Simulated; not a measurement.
`[SiH3][SiH2][S][InH2]` + ethanol → `C[CH](O)[InH2]` + `[SiH3][SiH2]S`  (formal exchange of groups at the In–S bond)

Gas-phase electronic energies from the program, PBE0-D4/def2-TZVP geometries. CCSD(T)/CBS adds triple-zeta CCSD(T) − MP2 to the extrapolated MP2 energy (def2 sets, frozen cores). Functionals use def2-TZVPP. B3LYP here is the variant with VWN-RPA as its local correlation; programs differ in this. HSE06 is defined as in plane-wave codes. Elements past krypton have def2 core potentials. For In outer-core shells are correlated without core-valence functions, which leaves a few kJ/mol of doubt a bond. Each species was taken in one conformer, which may not be the lowest.

| level | ΔE (kJ/mol) | difference from CCSD(T)/CBS |
| --- | --- | --- |
| PBE-D4 | 150.9 | -4.3 |
| B97M-V | 160.4 | 5.2 |
| PBE0-D4 | 156.8 | 1.6 |
| HSE06-D4 | 157.0 | 1.8 |
| revPBE | 146.5 | -8.7 |
| B3LYP | 149.1 | -6.1 |
| r2SCAN0 | 159.4 | 4.2 |
| HSE06 | 154.5 | -0.7 |
| BHLYP | 156.3 | 1.1 |
| MP2/def2-SVP | 157.1 | 1.9 |
| CCSD(T)/def2-SVP | 153.6 | -1.6 |
| MP2/def2-TZVPP | 156.1 | 0.9 |
| SCS-MP2/def2-TZVPP | 153.5 | -1.7 |
| CCSD/def2-TZVPP | 151.2 | -4.0 |
| SCS-MP2/def2-QZVPP | 155.7 | 0.5 |
| CCSD/CBS(def2) | 154.9 | -0.3 |
| CCSD(T)/CBS | 155.2 | 0 |

Largest T1 diagnostic among the species: 0.014.

From r2SCAN to r2SCAN0 (25 % exact exchange), in def2-TZVPP and without D4, ΔE moves by +3.4 kJ/mol. The D4 term adds +4.2 kJ/mol with B3LYP and +2.5 kJ/mol with PBE0; it sums over pairs of atoms, weighted by their polarisabilities, and B3LYP, whose exchange is more repulsive, gets the larger term.

CCSD(T)/CBS has its own doubt, a few kJ/mol and more with outer-core shells, so smaller differences from it don't rank the levels.

Wall-clock times of runs on species here (9 to 11 atoms): PBE-D4/def2-TZVPP single point (4 runs), 2.1 to 2.9 s each; PBE0-D4/def2-TZVPP single point (4 runs), 2.2 to 4.2 s each; B97M-V/def2-TZVPP single point (4 runs), 5.5 to 12 s each; MP2/def2-QZVPP single point (4 runs), 15 to 23 s each; CCSD(T)/def2-TZVPP single point (4 runs), 30 s to 3.5 min each; PBE0-D4/def2-TZVP vibrational analysis (4 runs), 63 s to 3.1 min each. They ran on 2 to 4 threads of Arm Neoverse V1 or Arm Neoverse V2 (where recorded). Some hosts were shared, and the program was a development build.
